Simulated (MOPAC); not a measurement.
A run for MOPAC: PM6 on CH7BO (SMILES B.CO), a point of a bond scan (R = 1.090 Å).

```
PM6 1SCF PRECISE CHARGE=0 THREADS=1
CH7BO

B     -1.28611988 1    -0.28226330 1    -0.59952061 1
H     -1.70875670 1    -0.75201130 1     0.43019519 1
H     -1.57222308 1     0.87008854 1    -0.78464485 1
H     -1.36847053 1    -1.00157758 1    -1.55995354 1
C      0.79499323 1     0.50931262 1     0.81305449 1
O      0.36802072 1    -0.21634537 1    -0.36034185 1
H      0.34598128 1     0.07549343 1     1.70621179 1
H      0.43840375 1     1.52556409 1     0.67830031 1
H      1.88229508 1     0.49119923 1     0.86493252 1
H      0.69924440 1    -1.12255278 1    -0.33303041 1
```

Program output:

```
*******************************************************************************
 **                                                                           **
 **                              MOPAC v23.2.5                                **
 **                                                                           **
 *******************************************************************************
 ** MOPAC's Digital Object Identifier: https://doi.org/10.5281/zenodo.6511958 **
 **                                                                           **
 ** Please cite the open-source release paper for use of this MOPAC version:  **
 ** J. E. Moussa and J. J. P. Stewart (2026)                                  **
 ** MOPAC: An open-source semiempirical molecular orbital program             **
 ** J. Open Source Softw., 11(119), 8025, https://doi.org/10.21105/joss.08025 **
 *******************************************************************************

                              PM6 CALCULATION RESULTS

 *******************************************************************************
 *  PM6        - The PM6 Hamiltonian to be used
 *
 *
 *
 *                 CHARGE ON SYSTEM = 0
 *
 *
 *
 *  PRECISE    - TIGHTER CRITERIA TO BE USED
 *  1SCF       - DO 1 SCF AND THEN STOP
 *  THREADS=1  - MULTI-THREADING NOT USED
 *  T=         - A TIME OF 172800.0 SECONDS REQUESTED
 *  DUMP=N     - RESTART FILE WRITTEN EVERY 7200.0 SECONDS REQUESTED
 *******************************************************************************
PM6 1SCF PRECISE CHARGE=0 THREADS=1
 CH7BO

   ATOM   CHEMICAL          X               Y               Z
  NUMBER   SYMBOL      (ANGSTROMS)     (ANGSTROMS)     (ANGSTROMS)

     1       B         -1.28611988  *  -0.28226330  *  -0.59952061  *
     2       H         -1.70875670  *  -0.75201130  *   0.43019519  *
     3       H         -1.57222308  *   0.87008854  *  -0.78464485  *
     4       H         -1.36847053  *  -1.00157758  *  -1.55995354  *
     5       C          0.79499323  *   0.50931262  *   0.81305449  *
     6       O          0.36802072  *  -0.21634537  *  -0.36034185  *
     7       H          0.34598128  *   0.07549343  *   1.70621179  *
     8       H          0.43840375  *   1.52556409  *   0.67830031  *
     9       H          1.88229508  *   0.49119923  *   0.86493252  *
    10       H          0.69924440  *  -1.12255278  *  -0.33303041  *



          CARTESIAN COORDINATES

    NO.       ATOM           X           Y           Z

     1         B         -1.2861     -0.2823     -0.5995
     2         H         -1.7088     -0.7520      0.4302
     3         H         -1.5722      0.8701     -0.7846
     4         H         -1.3685     -1.0016     -1.5600
     5         C          0.7950      0.5093      0.8131
     6         O          0.3680     -0.2163     -0.3603
     7         H          0.3460      0.0755      1.7062
     8         H          0.4384      1.5256      0.6783
     9         H          1.8823      0.4912      0.8649
    10         H          0.6992     -1.1226     -0.3330

 General Reference for PM6:
 "Optimization of Parameters for Semiempirical Methods V: Modification of NDDO Approximations
 and Application to 70 Elements", J. J. P. Stewart, J. Mol. Mod., 13, 1173-1213 (2007)
 URL: https://link.springer.com/article/10.1007/s00894-007-0233-4

           Empirical Formula: C H7 O B  =    10 atoms



      MOLECULAR POINT GROUP   :   C1


      RHF CALCULATION, NO. OF DOUBLY OCCUPIED LEVELS = 10


 -------------------------------------------------------------------------------
 PM6 1SCF PRECISE CHARGE=0 THREADS=1
 CH7BO



     1SCF WAS SPECIFIED, SO BFGS WAS NOT USED
     SCF FIELD WAS ACHIEVED


                              PM6 CALCULATION
                                                       MOPAC v23.2.5 Linux




          FINAL HEAT OF FORMATION =        -43.36305 KCAL/MOL =    -181.43099 KJ/MOL


          COSMO AREA              =         95.93 SQUARE ANGSTROMS
          COSMO VOLUME            =         78.59 CUBIC ANGSTROMS

          IONIZATION POTENTIAL    =         10.383386 EV
          HOMO LUMO ENERGIES (EV) =        -10.383  0.284
          NO. OF FILLED LEVELS    =         10
          MOLECULAR WEIGHT        =         45.8757         POINT GROUP:  C1

          MOLECULAR DIMENSIONS (Angstroms)

            Atom       Atom       Distance
            H     9    H     4     4.32157
            H    10    H     3     2.77700
            H     2    O     6     1.78321


          SCF CALCULATIONS        =          1





   ATOM   CHEMICAL          X               Y               Z
  NUMBER   SYMBOL      (ANGSTROMS)     (ANGSTROMS)     (ANGSTROMS)

     1       B         -1.28611988  *  -0.28226330  *  -0.59952061  *
     2       H         -1.70875670  *  -0.75201130  *   0.43019519  *
     3       H         -1.57222308  *   0.87008854  *  -0.78464485  *
     4       H         -1.36847053  *  -1.00157758  *  -1.55995354  *
     5       C          0.79499323  *   0.50931262  *   0.81305449  *
     6       O          0.36802072  *  -0.21634537  *  -0.36034185  *
     7       H          0.34598128  *   0.07549343  *   1.70621179  *
     8       H          0.43840375  *   1.52556409  *   0.67830031  *
     9       H          1.88229508  *   0.49119923  *   0.86493252  *
    10       H          0.69924440  *  -1.12255278  *  -0.33303041  *

                             CARTESIAN COORDINATES

   1    B       -1.286119880    -0.282263300    -0.599520610
   2    H       -1.708756700    -0.752011300     0.430195190
   3    H       -1.572223080     0.870088540    -0.784644850
   4    H       -1.368470530    -1.001577580    -1.559953540
   5    C        0.794993230     0.509312620     0.813054490
   6    O        0.368020720    -0.216345370    -0.360341850
   7    H        0.345981280     0.075493430     1.706211790
   8    H        0.438403750     1.525564090     0.678300310
   9    H        1.882295080     0.491199230     0.864932520
  10    H        0.699244400    -1.122552780    -0.333030410


           Empirical Formula: C H7 O B  =    10 atoms



      MOLECULAR POINT GROUP   :   C1


                  EIGENVALUES
 -32.23551 -26.18495 -20.07062 -19.04836 -16.67491 -15.40605 -14.08311 -12.67944
 -10.57309 -10.38339   0.28430   2.41841   3.93817   4.36789   4.54333   4.74947
   5.06373   6.40260   6.50180


              NET ATOMIC CHARGES AND DIPOLE CONTRIBUTIONS

  ATOM NO.   TYPE          CHARGE      No. of ELECS.   s-Pop       p-Pop
    1          B          -0.557311        3.5573     1.14729     2.41002
    2          H           0.056340        0.9437     0.94366
    3          H           0.075905        0.9241     0.92410
    4          H           0.077101        0.9229     0.92290
    5          C          -0.202908        4.2029     1.10467     3.09824
    6          O          -0.264149        6.2641     1.74455     4.51960
    7          H           0.154429        0.8456     0.84557
    8          H           0.181891        0.8181     0.81811
    9          H           0.149335        0.8507     0.85067
   10          H           0.329366        0.6706     0.67063
 DIPOLE           X         Y         Z       TOTAL
 POINT-CHG.     3.755     0.242     2.474     4.503
 HYBRID         0.523    -0.392    -0.010     0.654
 SUM            4.278    -0.151     2.464     4.939


          ATOMIC ORBITAL ELECTRON POPULATIONS

     Atom    s        px        py        pz
    1  B   1.14729   0.39969   1.02329   0.98705
    2  H   0.94366
    3  H   0.92410
    4  H   0.92290
    5  C   1.10467   1.11478   1.07566   0.90780
    6  O   1.74455   1.59290   1.40732   1.51939
    7  H   0.84557
    8  H   0.81811
    9  H   0.85067
   10  H   0.67063

 **********************
 *                    *
 * JOB ENDED NORMALLY *
 *                    *
 **********************




 == MOPAC DONE ==
```

The run finished.

Cost: roughly 0.010 core-seconds.
